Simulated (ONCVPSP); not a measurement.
# PBEsol ONCV dataset for arsenic (As), scalar-relativistic all-electron reference.

Input for ONCVPSP 4.0.1:

```
# ATOM AND REFERENCE CONFIGURATION
# atsym  z   nc   nv     iexc    psfile
  As 33.00    6    2  -116133      upf
#
#   n    l    f
    1    0    2.00
    2    0    2.00
    2    1    6.00
    3    0    2.00
    3    1    6.00
    3    2   10.00
    4    0    2.00
    4    1    3.00
#
# PSEUDOPOTENTIAL AND OPTIMIZATION
# lmax
    2
#
#   l,   rc,      ep,       ncon, nbas, qcut
    0    1.65    0.00    5    8    3.80
    1    1.90    0.00    4    7    3.90
    2    1.90    0.19    4    7    4.40
#
# LOCAL POTENTIAL
# lloc, lpopt,  rc(5),   dvloc0
    4    5    1.15    2.00
#
# VANDERBILT-KLEINMAN-BYLANDER PROJECTORs
# l, nproj, debl
    0    2    0.50
    1    2    1.50
    2    2    0.90
#
# MODEL CORE CHARGE
# icmod, fcfact, rcfact
    0    0.00    0.00
#
# LOG DERIVATIVE ANALYSIS
# epsh1, epsh2, depsh
   -2.00    5.00    0.02
#
# OUTPUT GRID
# rlmax, drl
    6.00    0.01
#
# TEST CONFIGURATIONS
# ncnf
    4
# nvcnf
#   n    l    f
    2
    4    0    2.00
    4    1    2.00
#
    2
    4    0    2.00
    4    1    1.00
#
    2
    4    0    2.00
    4    1    0.00
#
    2
    4    0    1.00
    4    1    4.00
#
```

Command:

```bash
oncvpsp.x < As.dat > As.out
```

Output (shortened: citation, most of the input echo, consistency checks and plot data are left out):

```
ONCVPSP  (Optimized Norm-Conservinng Vanderbilt PSeudopotential)
scalar-relativistic version 4.0.1

#   n    l    f        energy (Ha)
    1    0    2.00    -4.3033646E+02
    2    0    2.00    -5.4593339E+01
    2    1    6.00    -4.7884185E+01
    3    0    2.00    -6.9789104E+00
    3    1    6.00    -4.9048089E+00
    3    2   10.00    -1.4935959E+00
    4    0    2.00    -5.3298506E-01
    4    1    3.00    -1.9096982E-01

Reference configufation results
  iterations    24
  all-electron total energy (Ha)   -2.25920662D+03

Begin loop to  construct optimized pseudo wave functions
and semi-local pseudopoentials for all angular momenta

WARNING wellstate: negative energy specified for n= 5 l=  0
WARNING scattering state with energy  0.25000000
WARNING will be used for the first projector

   Wellstate for l =  0  n =  5
     eigenvalue =   0.2500
     asymptotic potential =   0.7500
     half-point radius =  5.4419

Calculating optimized projector #   1

 for l=   0

    Fraction of norm inside rc  0.383878
    Optimizing pswf for qcut=   3.80 a_B^-1,  ecut=   7.24 Ha
    Residual kinetic energy error=  7.34D-03 Ha

    Energy error per electron        Cutoff
         Ha          eV             Ha
         0.01000     0.27211        6.79
         0.00100     0.02721       18.42
         0.00010     0.00272       44.63
         0.00001     0.00027       54.89

Calculating optimized projector #   2

 for l=   0

    Fraction of norm inside rc  0.105505
    Optimizing pswf for qcut=   3.80 a_B^-1,  ecut=   7.24 Ha
    Residual kinetic energy error=  4.25D-03 Ha

    Energy error per electron        Cutoff
         Ha          eV             Ha
         0.01000     0.27211        5.89
         0.00100     0.02721       16.38
         0.00010     0.00272       66.73
         0.00001     0.00027       81.48

   Wellstate for l =  1  n =  5
     eigenvalue =   1.3090
     asymptotic potential =   1.8090
     half-point radius =  3.1620

Calculating optimized projector #   1

 for l=   1

    Fraction of norm inside rc  0.302172
    Optimizing pswf for qcut=   3.91 a_B^-1,  ecut=   7.65 Ha
    Residual kinetic energy error=  9.54D-04 Ha

    Energy error per electron        Cutoff
         Ha          eV             Ha
         0.01000     0.27211        2.40
         0.00100     0.02721        7.50
         0.00010     0.00272       31.44
         0.00001     0.00027       39.83

Calculating optimized projector #   2

 for l=   1

    Fraction of norm inside rc  0.247998
    Optimizing pswf for qcut=   3.91 a_B^-1,  ecut=   7.65 Ha
    Residual kinetic energy error=  4.54D-03 Ha

    Energy error per electron        Cutoff
         Ha          eV             Ha
         0.01000     0.27211        6.32
         0.00100     0.02721        9.81
         0.00010     0.00272       33.02
         0.00001     0.00027       55.71

   Wellstate for l =  2  n =  4
     eigenvalue =   0.1900
     asymptotic potential =   0.6900
     half-point radius =  6.8770

   Wellstate for l =  2  n =  5
     eigenvalue =   1.0900
     asymptotic potential =   1.5900
     half-point radius =  4.5670

Calculating optimized projector #   1

 for l=   2

    Fraction of norm inside rc  0.054385
    Optimizing pswf for qcut=   4.39 a_B^-1,  ecut=   9.65 Ha
    Residual kinetic energy error=  1.47D-03 Ha

    Energy error per electron        Cutoff
         Ha          eV             Ha
         0.01000     0.27211        2.77
         0.00100     0.02721       11.53
         0.00010     0.00272       42.71
         0.00001     0.00027       51.30

Calculating optimized projector #   2

 for l=   2

    Fraction of norm inside rc  0.179798
    Optimizing pswf for qcut=   4.39 a_B^-1,  ecut=   9.65 Ha
    Residual kinetic energy error=  5.68D-02 Ha

    Energy error per electron        Cutoff
         Ha          eV             Ha
         0.01000     0.27211       20.92
         0.00100     0.02721       59.77
         0.00010     0.00272       69.40
         0.00001     0.00027       99.56

Construct Vanderbilt / Kleinmman-Bylander projectors

B matrix Hermiticity error, ll=   0
   1   2    4.0920E-05

  Orthonormal projector coefficients  1.7166E+01  3.8789E+00

B matrix Hermiticity error, ll=   1
   1   2    9.6883E-05

  Orthonormal projector coefficients  4.6263E+00  7.2987E-01

B matrix Hermiticity error, ll=   2
   1   2    2.1330E-05

  Orthonormal projector coefficients -1.2416E+01  1.3644E+00

Pseudoatom total energy   -6.153136

Diagnostic tests using Vanderbilt-Kleinman-Bylander pseudopotentials
  1 or more projectors used as specified by nproj input data

   l    rcore       rmatch      e in        delta e   norm test  slope test

   0   1.6517362   1.7018865  -0.5329851  -0.0000035   1.0000406   1.0000781
   0   1.6517362   1.7018865   0.2500000   0.0000018   1.0001541   1.0001541

   1   1.9067433   1.9646361  -0.1909698  -0.0000001   1.0000253   0.9998867
   1   1.9067433   1.9646361   1.3090302   0.0000011   1.0001784   1.0001784

   2   1.9067433   1.9646361   0.1900000   0.0000076   1.0001817   1.0001817
run_diag: lschvkbbe ERROR   2   3   2  60  1.09000000E+00  9.30999998E-01
   2   1.9067433   1.9646361   1.0900000  -0.1590000   0.4742633   1.8553936

 Testing for bound ghosts
   n   l    E NL Schr. Eq   E Basis Diag.   E Cutoff

   1   0       -0.532989       -0.528574     95.57

   2   1       -0.190970       -0.180796     60.69

       2                       -0.598923     70.10  WARNING - GHOST(-)

 Testing for highly-localized positive-energy ghosts
       l    <radius>/rc     E Basis Diag.   E Cutoff

       0        0.331165        2.491068     95.57  WARNING - GHOST(+)

Test configuration 0

   n   l     f        eae           eps        diff
   1   0  2.0000 -430.33645609
   2   0  2.0000  -54.59333899
   2   1  6.0000  -47.88418540
   3   0  2.0000   -6.97891045
   3   1  6.0000   -4.90480894
   3   2 10.0000   -1.49359592
   4   0  2.0000   -0.53298506   -0.53298854   -3.49D-06
   4   1  3.0000   -0.19096982   -0.19096992   -9.97D-08

    Total energies and differences
      AE_ref= -2.25920662D+03  AE_tst= -2.25920662D+03  dif=  0.00D+00
      PS_ref= -6.15313628D+00  PS_tst= -6.15313628D+00  dif=  1.78D-14
      PSP excitation error= -1.78D-14

Test configuration 1

   n   l     f        eae           eps        diff
   1   0  2.0000 -430.70007122
   2   0  2.0000  -54.95402540
   2   1  6.0000  -48.24525576
   3   0  2.0000   -7.33851464
   3   1  6.0000   -5.26437289
   3   2 10.0000   -1.85242548
   4   0  2.0000   -0.85928805   -0.85961101   -3.23D-04
   4   1  2.0000   -0.49084431   -0.49125186   -4.08D-04

    Total energies and differences
      AE_ref= -2.25920662D+03  AE_tst= -2.25887006D+03  dif=  3.37D-01
      PS_ref= -6.15313628D+00  PS_tst= -5.81636496D+00  dif=  3.37D-01
      PSP excitation error= -2.12D-04

Test configuration 2

   n   l     f        eae           eps        diff
   1   0  2.0000 -431.13499770
   2   0  2.0000  -55.38271398
   2   1  6.0000  -48.67472718
   3   0  2.0000   -7.76472608
   3   1  6.0000   -5.69044012
   3   2 10.0000   -2.27687320
   4   0  2.0000   -1.23077025   -1.23164658   -8.76D-04
   4   1  1.0000   -0.83408751   -0.83535206   -1.26D-03

    Total energies and differences
      AE_ref= -2.25920662D+03  AE_tst= -2.25821072D+03  dif=  9.96D-01
      PS_ref= -6.15313628D+00  PS_tst= -5.15611639D+00  dif=  9.97D-01
      PSP excitation error= -1.12D-03

Test configuration 3

   n   l     f        eae           eps        diff
   1   0  2.0000 -431.62955638
   2   0  2.0000  -55.86714637
   2   1  6.0000  -49.16040720
   3   0  2.0000   -8.24496908
   3   1  6.0000   -6.17039399
   3   2 10.0000   -2.75414620
   4   0  2.0000   -1.63395919   -1.63469968   -7.40D-04

    Total energies and differences
      AE_ref= -2.25920662D+03  AE_tst= -2.25719190D+03  dif=  2.01D+00
      PS_ref= -6.15313628D+00  PS_tst= -4.13552804D+00  dif=  2.02D+00
      PSP excitation error= -2.88D-03

Test configuration 4

   n   l     f        eae           eps        diff
   1   0  2.0000 -430.39967434
   2   0  2.0000  -54.65449232
   2   1  6.0000  -47.94522420
   3   0  2.0000   -7.04144490
   3   1  6.0000   -4.96706737
   3   2 10.0000   -1.55427371
   4   0  1.0000   -0.56523957   -0.56473609    5.03D-04
   4   1  4.0000   -0.21462366   -0.21454222    8.14D-05

    Total energies and differences
      AE_ref= -2.25920662D+03  AE_tst= -2.25886026D+03  dif=  3.46D-01
      PS_ref= -6.15313628D+00  PS_tst= -5.80695036D+00  dif=  3.46D-01
      PSP excitation error=  1.75D-04
```

Note: ghosts flagged at negative energy: d at -16.3 eV; GHOST(+) flagged for s at 67.8 eV. A true bound ghost makes a file unfit for plane-wave use.

The run took about 3.1 s on one core of a shared server CPU.
